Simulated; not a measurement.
Values are calculated unless marked as measured or tabulated.
All-electron atom: Mg IV in [He] 2s2 2p5. Level of theory: scalar-relativistic Kohn-Sham, PBEsol, spin-unpolarised, spherical densities, point nucleus (a radial shooting solver on a logarithmic mesh with Libxc functionals).

Normalised radial functions P(r) = r R(r), r in bohr:

```
   r/bohr * 1s, o 2s (the largest magnitude, 2.48, reaches the edge; | marks zero, & curves that meet)
  0.01259                             | o       *
   0.0155                             |  o       *
  0.01893                             |  o         *
  0.02312                             |   o          *
  0.02824                             |    o            *
  0.03449                             |    o              *
  0.04246                             |     o               *
  0.05186                             |     o                 *
  0.06335                             |     o                   *
  0.07737                             |     o                    *
   0.0945                             |     o                    *
   0.1154                             |    o                    *
   0.1421                             |  o                   *
   0.1736                             o                   *
    0.212                          o  |               *
    0.259                       o     |          *
   0.3163                    o        |      *
   0.3863                 o           |   *
   0.4756               o             | *
   0.5809               o             |*
   0.7096                 o           *
   0.8667                   o         *
    1.059                      o      *
    1.293                         o   *
    1.592                           o *
    1.944                            o*
    2.375                             &
```

1s: eigenvalue -1314.1 eV, 0 radial nodes, <r> = 0.131 bohr, 90 % of the charge inside 0.234 bohr. 2s: eigenvalue -128.69 eV, 1 radial node at r = 0.179 bohr, <r> = 0.672 bohr, 90 % of the charge inside 1.06 bohr.

Cost: the run behind this needed 0.04 s of wall time on one thread (processor not recorded).
